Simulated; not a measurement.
Isolated molecules relaxed with PBE0-D4/def2-TZVP; ΔE leaves out vibrations. CCSD(T)/CBS adds triple-zeta CCSD(T) − MP2 to the extrapolated MP2 energy (def2 sets, frozen cores). DFT in def2-TZVPP. B3LYP here is the variant with VWN-RPA as its local correlation; programs differ in this. Each species was taken in one conformer, which may not be the lowest.

Consider the ligand exchange at a B–O bond: `BO[SiH2]SC` + `[BH2][AlH][OH]` → `B[O][AlH][BH2]` + `CS[SiH2]O`.

`BO[SiH2]SC`:

Cartesian coordinates in Å:
```
B -1.906 -0.034 1.054
O -1.278 -0.997 0.353
Si -0.366 -0.907 -1.032
S 1.702 -0.915 -0.621
C 1.857 0.721 0.154
H -1.875 1.108 0.671
H -2.482 -0.348 2.057
H -0.645 -2.119 -1.830
H -0.742 0.347 -1.735
H 2.922 0.902 0.294
H 1.366 0.743 1.126
H 1.448 1.500 -0.490
```

`[BH2][AlH][OH]`:

```xyz
7

B    -0.177    1.416    0.559
Al   -0.216   -0.629   -0.004
O     0.962   -1.127   -1.128
H    -0.802    2.260   -0.020
H     0.454    1.818    1.496
H    -1.252   -1.711    0.543
H     1.031   -2.026   -1.446
```

`B[O][AlH][BH2]`:

Cartesian coordinates in Å:
```
B 1.589 -1.202 -1.024
O 0.633 -0.783 -0.197
Al -0.583 -0.235 0.846
B -1.396 1.685 0.460
H 1.292 -1.822 -2.014
H 2.743 -0.954 -0.776
H -0.988 -1.229 2.013
H -2.343 1.854 -0.255
H -0.948 2.685 0.946
```

`CS[SiH2]O`:

Cartesian coordinates in Å:
```
C -0.854 1.380 -0.539
S 0.168 0.148 -1.402
Si 0.393 -1.279 0.148
O 1.215 -0.710 1.455
H -0.341 1.766 0.341
H -1.814 0.952 -0.251
H -1.025 2.197 -1.239
H 1.087 -2.417 -0.508
H -0.924 -1.672 0.701
H 2.096 -0.365 1.294
```

```
             level  ΔE (kJ/mol)
           ωB97M-V         -8.3
             B3LYP        -12.9
SCS-MP2/def2-TZVPP         -7.4
    CCSD/CBS(def2)         -7.8
```

What does CCSD(T)/CBS give? (Estimate.)

Computed: -6.7 kJ/mol. The listed levels differ from it by -1.6, -6.2, -0.7, -1.1 kJ/mol.

Largest T1 diagnostic among the species: 0.014.

The D4 term adds +3.3 kJ/mol with B3LYP and +2.0 kJ/mol with PBE0; it sums over pairs of atoms, weighted by their polarisabilities, and B3LYP, whose exchange is more repulsive, gets the larger term. In def2-TZVPP, CCSD(T) changes the Hartree–Fock value by +7.3 kJ/mol (the triples alone add +1.1 kJ/mol) and MP2 changes it by +7.7 kJ/mol.

CCSD(T)/CBS has its own doubt, a few kJ/mol and more with outer-core shells, so smaller differences from it don't rank the levels.

Wall-clock times of runs on species here (7 to 12 atoms): PBE0-D4/def2-TZVPP single point (4 runs), 1.8 to 6 s each on 2 to 4 threads; B97M-V/def2-TZVPP single point (3 runs), 5.5 to 14 s each on 2 threads; wB97M-V/def2-TZVPP single point (4 runs), 7.5 to 21 s each on 2 to 4 threads; PBE0-D4/def2-TZVP relaxation (4 runs), 9 to 66 s each on 2 to 4 threads; PBE0-D4/def2-TZVP vibrational analysis (3 runs), 46 s to 3 min each on 2 threads; CCSD(T)/def2-TZVPP single point (4 runs), 18 s to 5.4 min each on 2 to 4 threads. They ran on various Arm Neoverse processors. The hosts were shared, and the program was a development build.
